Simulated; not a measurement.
Reactions of `BSC#C`.

Computed with an electronic-structure code on PBE0-D4/def2-TZVP structures; ΔE is electronic, products minus reactants. CCSD(T)/CBS is the MP2 limit (def2-TZVPP, def2-QZVPP) plus CCSD(T) − MP2 in def2-TZVPP, frozen cores. This one scheme is used for every species. Functionals use def2-TZVPP. For As, Br, Ga outer-core shells are correlated without core-valence functions, which leaves a few kJ/mol of doubt a bond. Scalar relativity is left out up to krypton. One conformer a species, not always the lowest. Close contacts that the SMILES don't draw, and that count in the energies: H···Al 1.92 Å in `B[S][Al]([F])[F]`; Br···B 2.28 Å in `BC(F)Br`.

```
                                                                reaction  CCSD(T)/CBS(def2) (eV)
              `BSC#C` + `[F][Al]([F])[SH]` → `B[S][Al]([F])[F]` + `C#CS`                   -0.36
                    `BSC#C` + `F[SiH](Cl)Cl` → `C#C[Si](F)(Cl)Cl` + `BS`                   -1.22
                                       `BSC#C` + `SBS` → `BSBS` + `C#CS`                   -0.17
             `BSC#C` + `CO[SiH](O)[SiH3]` → `BO[SiH](O)[SiH3]` + `C#CSC`                   -1.38
                               `BSC#C` + `CC(F)Br` → `BC(F)Br` + `C#CSC`                    0.62
                  `BSC#C` + `C[O][AlH][NH2]` → `B[NH][AlH][O]C` + `C#CS`                   -0.65
                                     `BSC#C` + `CCBS` → `BCBS` + `C#CSC`                       ?
                         `BSC#C` + `N[SiH](F)F` → `BN[SiH](F)F` + `C#CS`                       ?
                     `BSC#C` + `N[AsH][SiH3]` → `C#CN[AsH][SiH3]` + `BS`                   -0.26
`BSC#C` + `[OH][Ga]([Cl])[O][SiH3]` → `B[O][Ga]([Cl])[O][SiH3]` + `C#CS`                       ?
```

(1) Fill in the missing values. (Estimate.)

Largest T1 diagnostic: 0.015, for `BSBS`.

Results:

(1) The calculation gave: `BSC#C` + `CCBS` → `BCBS` + `C#CSC`: +0.35 eV; `BSC#C` + `N[SiH](F)F` → `BN[SiH](F)F` + `C#CS`: -0.74 eV; `BSC#C` + `[OH][Ga]([Cl])[O][SiH3]` → `B[O][Ga]([Cl])[O][SiH3]` + `C#CS`: -0.72 eV.

Wall-clock times of runs on species here (5 to 13 atoms): PBE0-D4/def2-TZVPP single point (24 runs), 0.55 to 9.6 s each on 2 to 4 threads, plus one NVIDIA H100 GPU for one of the runs; PBE0-D4/def2-TZVP vibrational analysis (20 runs), 8 s to 5.5 min each on 2 to 4 threads, plus one NVIDIA H100 GPU for one of the runs. They ran on various AMD EPYC, Arm Neoverse and Intel Xeon processors (where recorded). Some hosts and some GPUs were shared, and the program was a development build.
